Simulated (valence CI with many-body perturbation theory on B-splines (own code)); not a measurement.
## Hs LXIX: calculated level list

Method: configuration interaction combined with many-body perturbation theory (CI+MBPT): four valence electrons over a frozen Dirac-Fock core [Kr], radial functions for each j: 7 s, 7 p, 8 d, 6 f, 4 g, 1 h, with the one-electron correlation potential Σ1, the two-electron term Σ2, the three-electron term Σ3, Breit, model QED; selected CI, second order for the rest, scaled by the run's own slope (own B-spline code, finite nucleus).

The last digits are not significant, and no measured levels were compared; by estimate large intervals hold to a few tenths of a per cent, small ones and those within an open d or f shell to about a per cent. The list stops below the first excitations out of the core. Only levels of the ground parity were solved; by the run's estimate the other parity begins above the list, which can be wrong where configurations are misplaced.

Levels 1 to 5 of 5, with energies above the lowest level, (4d3/2^4) J=0. "Leading %" is the weight of the configuration and term that name the level; weights of strongly mixed levels are sums over their largest components and can fall short, so below about 35 % the name and the second component can differ from the true leading terms, or belong to a minority configuration. In the jj column 3d3/2^4 stands for four electrons in 3d with j = 3/2. Lifetimes count E1, E2, E3, M1 and M2 decay at the calculated energies, and are blank where another channel may lead or the interval is too uncertain; long ones can be off by a factor of two.

```tsv
No.	Configuration	Term	J	E (cm⁻¹)	Leading %	Lifetime	Leading jj
1	4d⁴	³P	0	0	62		4d3/2^4 (100 %)
2	4d⁴	⁵D	1	1015300	51	42.6 ns	4d3/2^3 4d5/2 (100 %)
3	4d⁴	¹G	4	1082500	27		4d3/2^3 4d5/2 (100 %)
4	4d⁴	¹D	2	1104400	22	17.0 μs	4d3/2^3 4d5/2 (99 %)
5	4d⁴	³F	3	1119100	32		4d3/2^3 4d5/2 (99 %)
```

The ionisation energy to 4d³ ²D3/2 of the next ion comes out as 5024.5 eV (NIST: 5020 ± 50 eV (theoretical)). All 5 levels together are meant to be complete up to 1923200 cm⁻¹.

Cost: the run behind this took 60 s of wall time on one thread of Arm Neoverse N1. The host was shared with other jobs, which can slow a run.
